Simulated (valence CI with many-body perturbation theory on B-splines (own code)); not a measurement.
# Fm LXXVIII in brief

Method: relativistic CI+MBPT: five valence electrons over a frozen Dirac-Fock core [Ar], a basis of 7 s, 7 p, 8 d, 6 f, 4 g, 1 h functions for each j, with the one-electron correlation potential Σ1, the two-electron term Σ2, the three-electron term Σ3, Breit, model QED; selected CI, second order for the rest (own B-spline code, finite nucleus).

The last digits are not significant, and no measured levels were compared; by estimate large intervals hold to a few tenths of a per cent, small ones and those within an open d or f shell to about a per cent. Only levels of the ground parity were solved; by the run's estimate the other parity begins above the list, which can be wrong where configurations are misplaced.

Levels are named by their leading jj configuration (3d3/2^4 stands for four electrons in 3d with j = 3/2), which in mixed levels can hold well under half, so a name can repeat and another be missing.

Rates and lifetimes use the calculated energies. Strong lines usually hold to 10 to 20 %, long lifetimes can be off by a factor of two.

**Question.** What is the ground level?

**Answer.** (3d3/2^4 3d5/2) J=5/2, composition 29 % 3d5 2D + 21 % 3d5 4P + 21 % 3d5 2F, g = 1.202.

**Question.** How well does LS coupling describe the low levels?

**Answer.** Among the lowest 10 levels the leading LS term, summed over configurations, holds 40 % on average. For single configurations the figures are 40 % in LS and 100 % in jj coupling. Terms mix most in the J = 5/2 level at 2225200 cm⁻¹, where the leading one holds 28 %.

**Question.** What is the ionisation energy?

**Answer.** 10156 eV; NIST lists 10160 ± 120 eV (theoretical).

Time and hardware: the calculation behind this took 75 s of wall time on one thread of Arm Neoverse V1. The host was shared, so the time is rough.
